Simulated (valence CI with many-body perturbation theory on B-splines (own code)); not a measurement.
E1 line list for Lr96+

Computed by configuration interaction combined with many-body perturbation theory (CI+MBPT): five valence electrons over a frozen Dirac-Fock core [He], a basis of 11 s, 11 p, 10 d, 8 f, 5 g, 2 h functions for each j, with the one-electron correlation potential Σ1, the two-electron term Σ2, the three-electron term Σ3, Breit, model QED; selected CI, second order for the rest, scaled by the run's own slope (own B-spline code, finite nucleus).

The last digits are not significant, and no measured levels were compared; by estimate large intervals hold to a few tenths of a per cent, small ones and those within an open d or f shell to about a per cent. Among the levels kept, up to 7000 cm⁻¹ of a level comes from second order outside the variational space, and about a tenth of that is noise between levels of different J, which matters for small intervals.

Lines 201 to 250 of 600 in falling wavelength, among levels below 31026 eV, chosen from the strongest by gf and those to the six lowest levels. Wavelengths and rates use the calculated energies. Electric multipoles are in the length gauge, E1 and E2 with the static RPA response of the core. Weak lines are less certain than strong ones. Lines between different terms over intervals too small for the method are left out, as are lines whose strength nearly cancels.

Levels are named by their leading jj configuration (3d3/2^4 stands for four electrons in 3d with j = 3/2), which in mixed levels can hold well under half, so a name can repeat and another be missing. Letters in brackets count levels of one name in rising energy.

```tsv
λ vac (nm)	Upper	Lower	A (s⁻¹)	S (a.u.)
0.5644	(2s 2p1/2^2 2p3/2 3d3/2) J=1/2 [b]	(2s^2 2p1/2^2 4s) J=1/2	2.76e+12	4.90e-04
0.5604	(2s 2p1/2^2 2p3/2 3d3/2) J=5/2 [a]	(2s 2p1/2^2 2p3/2 3p1/2) J=3/2 [a]	1.66e+13	8.67e-03
0.5593	(2s 2p1/2^2 2p3/2 3d3/2) J=5/2 [a]	(2s 2p1/2^2 2p3/2 3p1/2) J=5/2	1.91e+13	9.88e-03
0.5588	(2s 2p1/2^2 2p3/2 3d3/2) J=3/2 [b]	(2s 2p1/2^2 2p3/2 3p1/2) J=3/2 [b]	1.56e+13	5.38e-03
0.5585	(2s^2 2p1/2^2 3d3/2) J=3/2	(2s^2 2p1/2^2 3p1/2) J=1/2	3.58e+13	1.23e-02
0.5581	(2s 2p1/2^2 2p3/2 3p3/2) J=3/2 [a]	(2s 2p1/2^2 2p3/2 3s) J=3/2 [a]	3.81e+13	1.31e-02
0.5581	(2s^2 2p1/2 2p3/2 3d3/2) J=5/2 [a]	(2s^2 2p1/2 2p3/2 3p1/2) J=5/2	8.83e+12	4.54e-03
0.5578	(2s 2p1/2^2 2p3/2 3d3/2) J=5/2 [b]	(2s 2p1/2^2 2p3/2 3p1/2) J=3/2 [b]	3.62e+13	1.86e-02
0.5578	(2s 2p1/2^2 2p3/2 3d3/2) J=3/2 [b]	(2s 2p1/2^2 2p3/2 3p1/2) J=1/2	1.82e+13	6.24e-03
0.5577	(2s 2p1/2^2 2p3/2 3d3/2) J=3/2 [a]	(2s 2p1/2^2 2p3/2 3p1/2) J=3/2 [a]	2.88e+13	9.85e-03
0.5569	(2s 2p1/2^2 2p3/2 3d3/2) J=7/2	(2s 2p1/2^2 2p3/2 3p1/2) J=5/2	3.60e+13	2.45e-02
0.5568	(2s^2 2p1/2 2p3/2 3d5/2) J=1/2	(2s 2p1/2^2 2p3/2 3s) J=1/2	2.45e+12	4.17e-04
0.5565	(2s 2p1/2^2 2p3/2 3d3/2) J=3/2 [a]	(2s 2p1/2^2 2p3/2 3p1/2) J=5/2	7.50e+12	2.55e-03
0.5561	(2s^2 2p1/2 2p3/2 3d3/2) J=5/2 [a]	(2s^2 2p1/2 2p3/2 3p1/2) J=3/2 [a]	2.71e+13	1.38e-02
0.5559	(2s^2 2p1/2 2p3/2 3p3/2) J=1/2 [a]	(2s^2 2p1/2 2p3/2 3s) J=3/2 [b]	1.23e+13	2.08e-03
0.5554	(2s^2 2p1/2 2p3/2 3d3/2) J=3/2 [a]	(2s^2 2p1/2 2p3/2 3p1/2) J=3/2 [a]	1.32e+13	4.45e-03
0.5550	(2s^2 2p1/2 2p3/2 3p3/2) J=3/2 [a]	(2s^2 2p1/2 2p3/2 3s) J=3/2 [b]	2.92e+13	9.87e-03
0.5546	(2s 2p1/2^2 2p3/2 3d3/2) J=1/2 [a]	(2s 2p1/2^2 2p3/2 3p1/2) J=3/2 [a]	3.71e+13	6.24e-03
0.5546	(2s 2p1/2^2 2p3/2 3p3/2) J=5/2 [b]	(2s 2p1/2^2 2p3/2 3s) J=3/2 [b]	4.38e+13	2.21e-02
0.5545	(2s^2 2p1/2 2p3/2 3d3/2) J=3/2 [a]	(2s^2 2p1/2 2p3/2 3p1/2) J=1/2	2.02e+13	6.79e-03
0.5544	(2s^2 2p1/2 2p3/2 3d3/2) J=7/2	(2s^2 2p1/2 2p3/2 3p1/2) J=5/2	3.64e+13	2.45e-02
0.5538	(2s 2p1/2^2 2p3/2 3d3/2) J=1/2 [b]	(2s 2p1/2^2 2p3/2 3p1/2) J=3/2 [b]	4.13e+12	6.93e-04
0.5538	(2s^2 2p1/2 2p3/2 3p3/2) J=5/2 [a]	(2s^2 2p1/2 2p3/2 3s) J=5/2	2.07e+12	1.04e-03
0.5530	(2s^2 2p1/2 2p3/2 3p3/2) J=1/2 [a]	(2s^2 2p1/2 2p3/2 3s) J=1/2	3.20e+13	5.34e-03
0.5528	(2s 2p1/2^2 2p3/2 3d3/2) J=1/2 [b]	(2s 2p1/2^2 2p3/2 3p1/2) J=1/2	2.97e+13	4.94e-03
0.5521	(2s^2 2p1/2 2p3/2 3p3/2) J=3/2 [a]	(2s^2 2p1/2 2p3/2 3s) J=1/2	1.13e+13	3.76e-03
0.5520	(2s^2 2p1/2 2p3/2 3d3/2) J=1/2 [a]	(2s^2 2p1/2 2p3/2 3p1/2) J=3/2 [a]	2.95e+12	4.90e-04
0.5517	(2s^2 2p1/2 2p3/2 3p3/2) J=3/2 [a]	(2s^2 2p1/2 2p3/2 3s) J=5/2	6.44e+12	2.13e-03
0.5513	(2s 2p1/2^2 2p3/2 3p3/2) J=5/2 [a]	(2s 2p1/2^2 2p3/2 3s) J=3/2 [a]	2.10e+13	1.04e-02
0.5513	(2s^2 2p1/2 2p3/2 3p3/2) J=7/2	(2s^2 2p1/2 2p3/2 3s) J=5/2	5.19e+13	3.43e-02
0.5510	(2s^2 2p1/2 2p3/2 3d3/2) J=1/2 [a]	(2s^2 2p1/2 2p3/2 3p1/2) J=1/2	3.29e+13	5.44e-03
0.5510	(2s 2p1/2^2 2p3/2 3p3/2) J=7/2	(2s 2p1/2^2 2p3/2 3s) J=5/2	4.97e+13	3.28e-02
0.5503	(2s^2 2p1/2 2p3/2 3p3/2) J=5/2 [a]	(2s^2 2p1/2 2p3/2 3s) J=3/2 [a]	5.08e+13	2.51e-02
0.5495	(2s^2 2p1/2 2p3/2 3d3/2) J=5/2 [b]	(2s^2 2p1/2 2p3/2 3p1/2) J=5/2	1.09e+13	5.34e-03
0.5492	(2s^2 2p1/2 2p3/2 3p3/2) J=1/2 [a]	(2s^2 2p1/2 2p3/2 3s) J=3/2 [a]	7.42e+12	1.21e-03
0.5484	(2s 2p1/2^2 2p3/2 3p3/2) J=1/2 [a]	(2s 2p1/2^2 2p3/2 3s) J=3/2 [a]	4.24e+13	6.91e-03
0.5483	(2s^2 2p1/2 2p3/2 3p3/2) J=3/2 [a]	(2s^2 2p1/2 2p3/2 3s) J=3/2 [a]	4.38e+12	1.42e-03
0.5482	(2s^2 2p1/2 2p3/2 3d3/2) J=3/2 [b]	(2s^2 2p1/2 2p3/2 3p1/2) J=5/2	7.80e+12	2.54e-03
0.5476	(2s^2 2p1/2 2p3/2 3d3/2) J=5/2 [b]	(2s^2 2p1/2 2p3/2 3p1/2) J=3/2 [a]	3.36e+12	1.64e-03
0.5474	(2s 2p1/2^2 2p3/2 3p3/2) J=3/2 [b]	(2s 2p1/2^2 2p3/2 3s) J=3/2 [b]	2.33e+13	7.55e-03
0.5463	(2s^2 2p1/2 2p3/2 3d3/2) J=3/2 [b]	(2s^2 2p1/2 2p3/2 3p1/2) J=3/2 [a]	7.22e+12	2.32e-03
0.5463	(2s^2 2p1/2^2 3p3/2) J=3/2	(2s^2 2p1/2^2 3s) J=1/2	5.39e+13	1.73e-02
0.5457	(2s 2p1/2^2 2p3/2 3p3/2) J=3/2 [a]	(2s 2p1/2^2 2p3/2 3s) J=5/2	1.05e+13	3.38e-03
0.5451	(2s 2p1/2^2 2p3/2 3p3/2) J=1/2 [b]	(2s 2p1/2^2 2p3/2 3s) J=3/2 [b]	2.71e+12	4.34e-04
0.5443	(2s^2 2p1/2 2p3/2 3p3/2) J=3/2 [b]	(2s^2 2p1/2 2p3/2 3s) J=3/2 [b]	1.18e+13	3.74e-03
0.5429	(2s^2 2p1/2 2p3/2 3p3/2) J=5/2 [b]	(2s^2 2p1/2 2p3/2 3s) J=3/2 [b]	2.69e+13	1.27e-02
0.5425	(2s 2p1/2^2 2p3/2 3p3/2) J=3/2 [b]	(2s 2p1/2^2 2p3/2 3s) J=1/2	2.96e+13	9.32e-03
0.5422	(2s^2 2p1/2 2p3/2 3d5/2) J=3/2 [a]	(2s 2p1/2^2 2p3/2 3s) J=3/2 [a]	6.01e+11	1.89e-04
0.5421	(2s^2 2p1/2 2p3/2 3d3/2) J=1/2 [b]	(2s^2 2p1/2 2p3/2 3p1/2) J=3/2 [a]	1.22e+13	1.92e-03
0.5416	(2s^2 2p1/2 2p3/2 3p3/2) J=3/2 [b]	(2s^2 2p1/2 2p3/2 3s) J=1/2	1.90e+13	5.97e-03
```

Time and hardware: the calculation behind this needed 1.9 min of wall time on one thread of Arm Neoverse V1. The host was shared with other jobs.
